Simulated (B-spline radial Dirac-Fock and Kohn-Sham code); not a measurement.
The computed values come from a radial finite-basis atomic code: Dirac-Fock orbitals of the configuration average with a finite nucleus.

Question: This computed X-ray form factor belongs to an atom or ion in its tabulated ground configuration. Which?

```
sin θ/λ (Å⁻¹)     f₀
          0.1  7.999
          0.2  7.996
         0.25  7.993
          0.4  7.983
          1.1  7.870
          1.8  7.658
            2  7.581
            3  7.103
          3.5  6.817
```

Answer: Rf⁹⁶⁺, with 8 electrons in [He] 2s2 2p4. f₀ tends to the number of electrons as s goes to zero, which the first rows give only roughly, and the rate of fall reflects the nuclear charge, 104.
